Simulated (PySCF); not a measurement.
Intended: C$_{3}$H$_{4}$BF$_{2}$N (SMILES CN1C=C(F)B1F), singlet, at a GFN2-xTB geometry, B3LYP/3-21G (PySCF).

Input for PySCF:
```python
from pyscf import gto, scf, dft

mol = gto.M(
    atom='''
C    -2.37112689   -0.35056281   -0.08278616
C    -2.37112689   -0.35056281   -0.08278616
N    -0.95345456   -0.15517216   -0.03302473
C     0.05185757   -1.22484216    0.02475111
C     1.11465312   -0.42607944    0.04991522
F     2.42025305   -0.72579518    0.10467068
B     0.06560041    0.80739072   -0.01255695
F     0.02051411    2.11788743   -0.03864729
H    -2.86104603    0.62014981   -0.11930727
H    -2.65182005   -0.92386939   -0.97210566
H    -2.71870381   -0.89081849    0.80359543
H    -0.16145753   -2.27613424    0.03628393
''',
    basis='3-21g',
    charge=0,
    spin=0,
    verbose=4,
)

mf = dft.RKS(mol)
mf.xc = 'b3lyp'
mf.kernel()
```

The log (banner, timings and long lists left out):

```
PySCF version 2.14.0

[INPUT] verbose = 4
[INPUT] num. atoms = 12
[INPUT] num. electrons = 58
[INPUT] charge = 0
[INPUT] spin (= nelec alpha-beta = 2S) = 0
[INPUT] symmetry False subgroup None
[INPUT] Mole.unit = angstrom
[INPUT] Symbol           X                Y                Z      unit          X                Y                Z       unit  Magmom
[INPUT]  1 C     -2.371126890000  -0.350562810000  -0.082786160000 AA   -4.480780428692  -0.662467700358  -0.156443169304 Bohr   0.0
[INPUT]  2 C     -2.371126890000  -0.350562810000  -0.082786160000 AA   -4.480780428692  -0.662467700358  -0.156443169304 Bohr   0.0
[INPUT]  3 N     -0.953454560000  -0.155172160000  -0.033024730000 AA   -1.801767990618  -0.293232884557  -0.062407695038 Bohr   0.0
[INPUT]  4 C      0.051857570000  -1.224842160000   0.024751110000 AA    0.097996604785  -2.314616228221   0.046772819179 Bohr   0.0
[INPUT]  5 C      1.114653120000  -0.426079440000   0.049915220000 AA    2.106389120692  -0.805173448908   0.094326095247 Bohr   0.0
[INPUT]  6 F      2.420253050000  -0.725795180000   0.104670680000 AA    4.573615416643  -1.371554112729   0.197798918472 Bohr   0.0
[INPUT]  7 B      0.065600410000   0.807390720000  -0.012556950000 AA    0.123966808559   1.525747336315  -0.023729196460 Bohr   0.0
[INPUT]  8 F      0.020514110000   2.117887430000  -0.038647290000 AA    0.038766049589   4.002227205359  -0.073032793557 Bohr   0.0
[INPUT]  9 H     -2.861046030000   0.620149810000  -0.119307270000 AA   -5.406593426474   1.171913297101  -0.225458064970 Bohr   0.0
[INPUT] 10 H     -2.651820050000  -0.923869390000  -0.972105660000 AA   -5.011213626130  -1.745860121969  -1.837013461540 Bohr   0.0
[INPUT] 11 H     -2.718703810000  -0.890818490000   0.803595430000 AA   -5.137605614712  -1.683402972799   1.518575277652 Bohr   0.0
[INPUT] 12 H     -0.161457530000  -2.276134240000   0.036283930000 AA   -0.305110512449  -4.301270336345   0.068566690423 Bohr   0.0

WARN: Atoms [0 1] have the same coordinates

WARN: Atoms [1 0] have the same coordinates

Traceback (most recent call last):
  File "input.py", line 3, in <module>
  File "site-packages/pyscf/gto/mole.py", line 119, in M
  File "site-packages/pyscf/gto/mole.py", line 2624, in build
  File "site-packages/pyscf/gto/mole.py", line 2854, in dump_input
  File "site-packages/pyscf/gto/mole.py", line 2440, in enuc
  File "site-packages/pyscf/gto/mole.py", line 1545, in classical_coulomb_energy
RuntimeError: Ill geometry
```

Problem. Why isn't this the intended calculation, and what should change?

Solution. The line of atom 1 was pasted twice. The program stops before any SCF cycle: `RuntimeError: Ill geometry`. Mend: delete the second copy.
```diff
     atom='''
-C    -2.37112689   -0.35056281   -0.08278616
-C    -2.37112689   -0.35056281   -0.08278616
-N    -0.95345456   -0.15517216   -0.03302473
-C     0.05185757   -1.22484216    0.02475111
-C     1.11465312   -0.42607944    0.04991522
-F     2.42025305   -0.72579518    0.10467068
-B     0.06560041    0.80739072   -0.01255695
-F     0.02051411    2.11788743   -0.03864729
-H    -2.86104603    0.62014981   -0.11930727
-H    -2.65182005   -0.92386939   -0.97210566
-H    -2.71870381   -0.89081849    0.80359543
-H    -0.16145753   -2.27613424    0.03628393
+C    -2.371127   -0.350563   -0.082786
+N    -0.953455   -0.155172   -0.033025
+C     0.051858   -1.224842    0.024751
+C     1.114653   -0.426079    0.049915
+F     2.420253   -0.725795    0.104671
+B     0.065600    0.807391   -0.012557
+F     0.020514    2.117887   -0.038647
+H    -2.861046    0.620150   -0.119307
+H    -2.651820   -0.923869   -0.972106
+H    -2.718704   -0.890818    0.803595
+H    -0.161458   -2.276134    0.036284
 ''',
```
The mended run converges to -393.85523 Eh.
